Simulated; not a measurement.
The cluster Ge₂C₂⁺. Charge 1, multiplicity 2. Geometry r2SCAN-D4/def2-SVP.

Cartesian coordinates in Å:
```
Ge -1.716 0.890 0.181
Ge 1.716 -0.890 -0.180
C 0.092 0.067 -0.657
C -0.092 -0.067 0.656
```

Another isomer (doublet) lies 0.88 eV lower at PBE0-D4/def2-TZVP; other spin states weren't run for this one.

Question: Estimate the α-spin orbital energies around the gap (eV) with PBE-D4/def2-TZVP, BLYP-D4/def2-TZVP, r2SCAN-D4/def2-TZVP, PBE0-D4/def2-TZVP, ωB97M-V/def2-TZVP.

Answer: 
```json
{"orbital": "HOMO−5", "PBE-D4/def2-TZVP": "-16.02", "BLYP-D4/def2-TZVP": "-15.93", "r2SCAN-D4/def2-TZVP": "-16.47", "PBE0-D4/def2-TZVP": "-17.51", "ωB97M-V/def2-TZVP": "-19.82"}
{"orbital": "HOMO−4", "PBE-D4/def2-TZVP": "-15.78", "BLYP-D4/def2-TZVP": "-15.53", "r2SCAN-D4/def2-TZVP": "-16.42", "PBE0-D4/def2-TZVP": "-17.33", "ωB97M-V/def2-TZVP": "-19.80"}
{"orbital": "HOMO−3", "PBE-D4/def2-TZVP": "-13.92", "BLYP-D4/def2-TZVP": "-13.65", "r2SCAN-D4/def2-TZVP": "-14.17", "PBE0-D4/def2-TZVP": "-14.95", "ωB97M-V/def2-TZVP": "-17.09"}
{"orbital": "HOMO−2", "PBE-D4/def2-TZVP": "-12.90", "BLYP-D4/def2-TZVP": "-12.77", "r2SCAN-D4/def2-TZVP": "-13.19", "PBE0-D4/def2-TZVP": "-13.90", "ωB97M-V/def2-TZVP": "-15.93"}
{"orbital": "HOMO−1", "PBE-D4/def2-TZVP": "-11.93", "BLYP-D4/def2-TZVP": "-11.79", "r2SCAN-D4/def2-TZVP": "-12.25", "PBE0-D4/def2-TZVP": "-13.18", "ωB97M-V/def2-TZVP": "-15.35"}
{"orbital": "HOMO", "PBE-D4/def2-TZVP": "-10.91", "BLYP-D4/def2-TZVP": "-10.69", "r2SCAN-D4/def2-TZVP": "-11.27", "PBE0-D4/def2-TZVP": "-11.86", "ωB97M-V/def2-TZVP": "-13.55"}
{"orbital": "LUMO", "PBE-D4/def2-TZVP": "-9.39", "BLYP-D4/def2-TZVP": "-9.27", "r2SCAN-D4/def2-TZVP": "-9.32", "PBE0-D4/def2-TZVP": "-8.56", "ωB97M-V/def2-TZVP": "-6.57"}
{"orbital": "LUMO+1", "PBE-D4/def2-TZVP": "-7.92", "BLYP-D4/def2-TZVP": "-7.83", "r2SCAN-D4/def2-TZVP": "-7.84", "PBE0-D4/def2-TZVP": "-7.15", "ωB97M-V/def2-TZVP": "-5.32"}
{"orbital": "LUMO+2", "PBE-D4/def2-TZVP": "-7.81", "BLYP-D4/def2-TZVP": "-7.68", "r2SCAN-D4/def2-TZVP": "-7.74", "PBE0-D4/def2-TZVP": "-6.97", "ωB97M-V/def2-TZVP": "-4.86"}
{"orbital": "LUMO+3", "PBE-D4/def2-TZVP": "-6.53", "BLYP-D4/def2-TZVP": "-6.38", "r2SCAN-D4/def2-TZVP": "-6.29", "PBE0-D4/def2-TZVP": "-5.63", "ωB97M-V/def2-TZVP": "-3.63"}
{"orbital": "LUMO+4", "PBE-D4/def2-TZVP": "-6.50", "BLYP-D4/def2-TZVP": "-6.34", "r2SCAN-D4/def2-TZVP": "-6.26", "PBE0-D4/def2-TZVP": "-5.36", "ωB97M-V/def2-TZVP": "-3.07"}
{"orbital": "LUMO+5", "PBE-D4/def2-TZVP": "-4.33", "BLYP-D4/def2-TZVP": "-4.23", "r2SCAN-D4/def2-TZVP": "-3.96", "PBE0-D4/def2-TZVP": "-3.41", "ωB97M-V/def2-TZVP": "-1.39"}
{"orbital": "β HOMO", "PBE-D4/def2-TZVP": "-11.68", "BLYP-D4/def2-TZVP": "-11.55", "r2SCAN-D4/def2-TZVP": "-11.96", "PBE0-D4/def2-TZVP": "-12.86", "ωB97M-V/def2-TZVP": "-15.06"}
{"orbital": "β LUMO", "PBE-D4/def2-TZVP": "-10.08", "BLYP-D4/def2-TZVP": "-9.97", "r2SCAN-D4/def2-TZVP": "-9.92", "PBE0-D4/def2-TZVP": "-9.15", "ωB97M-V/def2-TZVP": "-7.18"}
```

Wall-clock times with 4 atoms in the input: PBE-D4/def2-TZVP single point, 2.5 s; BLYP-D4/def2-TZVP single point, 2.6 s; PBE0-D4/def2-TZVP single point, 3.4 s; r2SCAN-D4/def2-TZVP single point, 6.5 s; wB97M-V/def2-TZVP single point, 13 s. They ran on 4 threads of Arm Neoverse V1. Launch command: `dft run in.yaml --threads 4 --pin off --events-out ev --progress --plain --max-ram 3916MiB`. This isn't a like-for-like benchmark. The hosts were shared with other jobs. The program was a development build.
